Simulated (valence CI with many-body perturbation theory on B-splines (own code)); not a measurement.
# Cm XXVI: E2, M1 decay

Calculated by relativistic CI+MBPT: three valence electrons over a frozen Dirac-Fock core [Xe] 4f14, radial functions for each j: 9 s, 9 p, 10 d, 8 f, 5 g, 3 h, 1 i, with the one-electron correlation potential Σ1 (screened to all orders), the two-electron term Σ2, the three-electron term Σ3, Breit, model QED; selected single and double excitations, second order for the rest (own B-spline code, finite nucleus).

No measured levels were compared; by estimate terms of the open shell hold to 2 to 4 % of their energy, and close levels can change places. Only levels of the ground parity were solved; by the run's estimate the other parity begins above the list, which can be wrong where configurations are misplaced.

Lines 1 to 50 of 56 in falling wavelength, among levels below 403130 cm⁻¹, chosen from the decays that carry over 1 % of a level's rate. Wavelengths and rates use the calculated energies, so an error of 5000 cm⁻¹ moves a line at 503.9 nm by 25 % and its rate by three times that or more. Electric multipoles are in the length gauge, E1 and E2 with the static RPA response of the core. S is in atomic units (e²a₀⁴ for E2 and M2, e²a₀⁶ for E3), for M1 in squared Bohr magnetons. Weak lines are less certain than strong ones. Lines between different terms over intervals too small for the method are left out, as are lines whose strength nearly cancels. The highest levels of a list are the least certain.

Levels are named by their leading jj configuration (3d3/2^4 stands for four electrons in 3d with j = 3/2), which in mixed levels can hold well under half, so a name can repeat and another be missing. Letters in brackets count levels of one name in rising energy.

```tsv
λ vac (nm)	Upper	Lower	Type	A (s⁻¹)	S (a.u.)
503.9	(5d3/2^2 5d5/2) J=7/2	(5d3/2^2 5d5/2) J=5/2 [a]	M1	1.02e+02	3.87e+00
477.6	(5d3/2^2 5d5/2) J=9/2	(5d3/2^2 5d5/2) J=5/2 [a]	E2	1.01e-04	2.25e-03
231.1	(5d3/2^2 5d5/2) J=5/2 [b]	(5d3/2^2 5d5/2) J=7/2	M1	8.06e+01	2.21e-01
230.6	(5d3/2 5d5/2^2) J=7/2 [b]	(5d3/2 5d5/2^2) J=7/2 [a]	M1	1.84e+02	6.70e-01
192.3	(5d3/2^2 5d5/2) J=5/2 [b]	(5d3/2^2 5d5/2) J=3/2	M1	4.39e+02	6.94e-01
176.4	(5d3/2 5d5/2^2) J=3/2 [b]	(5d3/2 5d5/2^2) J=1/2	M1	3.64e+02	2.96e-01
161.0	(5d3/2 5d5/2^2) J=3/2 [b]	(5d3/2 5d5/2^2) J=3/2 [a]	M1	5.87e+02	3.64e-01
158.4	(5d3/2^2 5d5/2) J=5/2 [b]	(5d3/2^2 5d5/2) J=5/2 [a]	M1	1.30e+02	1.15e-01
140.3	(5d5/2^3) J=3/2	(5d3/2 5d5/2^2) J=3/2 [b]	M1	1.22e+03	4.98e-01
139.8	(5d3/2 5d5/2^2) J=3/2 [a]	(5d3/2^2 5d5/2) J=5/2 [b]	M1	9.25e+02	3.75e-01
125.5	(5d3/2 5d5/2^2) J=5/2 [a]	(5d3/2^2 5d5/2) J=5/2 [b]	M1	5.27e+03	2.31e+00
109.5	(5d5/2^3) J=5/2	(5d3/2 5d5/2^2) J=3/2 [b]	M1	3.20e+03	9.33e-01
104.5	(5d3/2 5d5/2^2) J=5/2 [b]	(5d3/2^2 5d5/2) J=5/2 [b]	M1	6.92e+03	1.75e+00
102.4	(5d3/2 5d5/2^2) J=7/2 [a]	(5d3/2^2 5d5/2) J=7/2	M1	8.35e+03	2.66e+00
102.3	(5d3/2 5d5/2^2) J=7/2 [b]	(5d3/2^2 5d5/2) J=5/2 [b]	M1	1.83e+03	5.80e-01
101.8	(5d5/2^3) J=9/2	(5d3/2 5d5/2^2) J=11/2	M1	1.83e+03	7.14e-01
100.4	(5d3/2^2 5d5/2) J=5/2 [a]	(5d3/2^3) J=3/2	M1	2.40e+04	5.42e+00
94.54	(5d3/2 5d5/2^2) J=9/2	(5d3/2^2 5d5/2) J=9/2	M1	1.64e+04	5.13e+00
93.57	(5d3/2 5d5/2^2) J=9/2	(5d3/2^2 5d5/2) J=7/2	M1	9.77e+03	2.97e+00
91.61	(5d5/2^3) J=3/2	(5d3/2 5d5/2^2) J=5/2 [b]	M1	2.07e+03	2.36e-01
90.36	(5d3/2^2 5d5/2) J=3/2	(5d3/2^3) J=3/2	M1	1.91e+04	2.09e+00
88.21	(5d3/2 5d5/2^2) J=3/2 [a]	(5d3/2^2 5d5/2) J=1/2	M1	5.61e+03	5.71e-01
85.64	(5d5/2^3) J=9/2	(5d3/2 5d5/2^2) J=9/2	M1	2.16e+04	5.02e+00
85.12	(5d3/2 5d5/2^2) J=7/2 [a]	(5d3/2^2 5d5/2) J=5/2 [a]	M1	3.69e+04	6.74e+00
84.19	(5d3/2 5d5/2^2) J=1/2	(5d3/2^2 5d5/2) J=1/2	M1	3.28e+04	1.45e+00
83.75	(5d3/2^2 5d5/2) J=7/2	(5d3/2^3) J=3/2	E2	3.13e+01	9.20e-02
82.77	(5d3/2^2 5d5/2) J=1/2	(5d3/2^3) J=3/2	M1	7.19e+03	3.02e-01
82.77	(5d3/2^2 5d5/2) J=1/2	(5d3/2^3) J=3/2	E2	1.13e+02	7.86e-02
81.32	(5d3/2 5d5/2^2) J=5/2 [a]	(5d3/2^2 5d5/2) J=7/2	M1	1.05e+03	1.26e-01
80.96	(5d3/2 5d5/2^2) J=3/2 [a]	(5d3/2^2 5d5/2) J=3/2	M1	3.26e+04	2.57e+00
80.45	(5d3/2 5d5/2^2) J=11/2	(5d3/2^2 5d5/2) J=9/2	M1	1.08e+04	2.50e+00
79.87	(5d5/2^3) J=3/2	(5d3/2 5d5/2^2) J=5/2 [a]	M1	1.85e+04	1.40e+00
79.36	(5d5/2^3) J=9/2	(5d3/2 5d5/2^2) J=7/2 [a]	M1	3.07e+04	5.69e+00
78.59	(5d5/2^3) J=5/2	(5d3/2 5d5/2^2) J=7/2 [b]	M1	6.87e+03	7.42e-01
78.14	(5d5/2^3) J=3/2	(5d3/2 5d5/2^2) J=1/2	M1	1.36e+04	9.65e-01
77.56	(5d3/2 5d5/2^2) J=1/2	(5d3/2^2 5d5/2) J=3/2	M1	1.96e+03	6.77e-02
77.39	(5d5/2^3) J=5/2	(5d3/2 5d5/2^2) J=5/2 [b]	M1	1.04e+04	1.07e+00
75.93	(5d3/2 5d5/2^2) J=5/2 [a]	(5d3/2^2 5d5/2) J=3/2	M1	1.85e+04	1.80e+00
74.97	(5d5/2^3) J=3/2	(5d3/2 5d5/2^2) J=3/2 [a]	M1	2.16e+04	1.35e+00
74.84	(5d3/2 5d5/2^2) J=3/2 [b]	(5d3/2^2 5d5/2) J=5/2 [b]	M1	1.79e+04	1.11e+00
74.28	(5d3/2 5d5/2^2) J=3/2 [a]	(5d3/2^2 5d5/2) J=5/2 [a]	M1	1.46e+04	8.89e-01
71.94	(5d3/2 5d5/2^2) J=5/2 [b]	(5d3/2^2 5d5/2) J=7/2	M1	8.93e+03	7.40e-01
71.48	(5d3/2 5d5/2^2) J=7/2 [b]	(5d3/2^2 5d5/2) J=9/2	M1	4.94e+03	5.35e-01
70.93	(5d3/2 5d5/2^2) J=7/2 [b]	(5d3/2^2 5d5/2) J=7/2	M1	5.83e+03	6.17e-01
70.02	(5d3/2 5d5/2^2) J=5/2 [a]	(5d3/2^2 5d5/2) J=5/2 [a]	M1	2.77e+03	2.11e-01
68.84	(5d5/2^3) J=5/2	(5d3/2 5d5/2^2) J=5/2 [a]	M1	1.92e+04	1.39e+00
65.17	(5d5/2^3) J=5/2	(5d3/2 5d5/2^2) J=3/2 [a]	M1	2.07e+04	1.27e+00
62.95	(5d3/2 5d5/2^2) J=5/2 [b]	(5d3/2^2 5d5/2) J=5/2 [a]	M1	1.02e+03	5.64e-02
62.18	(5d3/2 5d5/2^2) J=7/2 [b]	(5d3/2^2 5d5/2) J=5/2 [a]	M1	9.80e+02	6.99e-02
61.47	(5d3/2^2 5d5/2) J=5/2 [b]	(5d3/2^3) J=3/2	M1	2.38e+03	1.23e-01
```

The calculation behind this took 70 s of wall time on one thread of Arm Neoverse V2. The host was shared with other jobs.
